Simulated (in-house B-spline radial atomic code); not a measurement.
Whole-atom quantities along the 79-electron series, configuration [Xe] 4f14 5d10 6s1. Breit and QED terms are first order and not part of the total energy; the density at the nucleus is averaged over the nuclear charge. Computed with a B-spline radial code for spherical atoms: Dirac-Hartree-Fock, average of the configuration, finite nuclei.

```
  ion   Z  E/Z² (Eh)  Σ<r²> (bohr²)  n(0)/Z³ (bohr⁻³)  Lamb diamagnetic shielding (ppm)  repulsion over attraction  Breit energy (eV)  self-energy (eV)  vacuum polarisation (eV)  Dirac less non-relativistic energy (Eh)
   Au  79    -3.0501         59.955             3.945                           10772.9                    0.14726             577.01            491.75                   -95.286                                 -1170.16
  Hg+  80    -3.0701         50.256            4.1092                           10992.4                    0.14627             603.22            516.92                   -101.64                                 -1239.82
 Tl2+  81    -3.0901         44.025            4.2878                           11213.5                    0.14518             630.32            543.21                   -108.39                                 -1312.92
 Pb3+  82          ?              ?                 ?                                 ?                          ?                  ?                 ?                         ?                                        ?
 Bi4+  83      -3.13         35.828            4.6673                           11662.1                    0.14283             687.32            599.33                   -123.19                                 -1469.93
 Po5+  84    -3.1499         32.867            4.8654                           11889.9                    0.14159             717.26            629.26                   -131.27                                 -1554.12
 At6+  85          ?              ?                 ?                                 ?                          ?                  ?                 ?                         ?                                        ?
 Rn7+  86          ?              ?                 ?                                 ?                          ?                  ?                 ?                         ?                                        ?
 Fr8+  87    -3.2096         26.353            5.5226                             12590                    0.13772             813.14            727.13                    -158.7                                 -1831.39
 Ra9+  88    -3.2295           24.7            5.7752                           12829.5                     0.1364             847.23             762.7                   -169.04                                  -1932.7
Ac10+  89    -3.2495         23.227            6.0853                           13072.8                    0.13505             882.45            799.87                   -180.14                                 -2038.99
Th11+  90    -3.2694         21.903             6.318                           13318.7                     0.1337             918.76            838.68                   -191.72                                 -2149.66
Pa12+  91    -3.2894         20.706            6.6878                           13569.4                    0.13233             956.31            879.28                   -204.37                                  -2266.2
 U13+  92    -3.3093         19.618            6.9195                           13822.4                    0.13097             994.97            921.68                   -217.39                                  -2387.1
Np14+  93    -3.3295         18.624            7.3557                           14081.4                    0.12958               1035            966.12                   -231.81                                 -2514.79
Pu15+  94    -3.3495         17.711            7.6192                           14342.6                    0.12821            1076.17           1012.58                   -246.57                                    -2647
```

Task: Fill in the row of Pb3+.

Result: E/Z² (Eh): -3.11; Σ<r²> (bohr²): 39.439; n(0)/Z³ (bohr⁻³): 4.4715; Lamb diamagnetic shielding (ppm): 11436.7; repulsion over attraction: 0.14403; Breit energy (eV): 658.35; self-energy (eV): 570.66; vacuum polarisation (eV): -115.56; Dirac less non-relativistic energy (Eh): -1389.57.

Task: Fill in the row of At6+.

Result: E/Z² (Eh): -3.1698; Σ<r²> (bohr²): 30.371; n(0)/Z³ (bohr⁻³): 5.1023; Lamb diamagnetic shielding (ppm): 12120.7; repulsion over attraction: 0.14032; Breit energy (eV): 748.2; self-energy (eV): 660.5; vacuum polarisation (eV): -139.92; Dirac less non-relativistic energy (Eh): -1642.46.

Task: Fill in the row of Rn7+.

Result: E/Z² (Eh): -3.1897; Σ<r²> (bohr²): 28.226; n(0)/Z³ (bohr⁻³): 5.2737; Lamb diamagnetic shielding (ppm): 12353.6; repulsion over attraction: 0.13904; Breit energy (eV): 780.13; self-energy (eV): 693.09; vacuum polarisation (eV): -148.95; Dirac less non-relativistic energy (Eh): -1734.57.

Task: With what power of Z does the column «self-energy (eV)» change over this range?

Result: A fit of the logarithm of its size against log Z from Z = 79 to 94 has slope 4.15. One-loop self-energy scales as Z⁴F(Zα), where F varies slowly.

Timing: 32 timed runs behind this needed 0.08 to 3 s of wall time each (median 0.61 s), on one thread (processor not recorded).
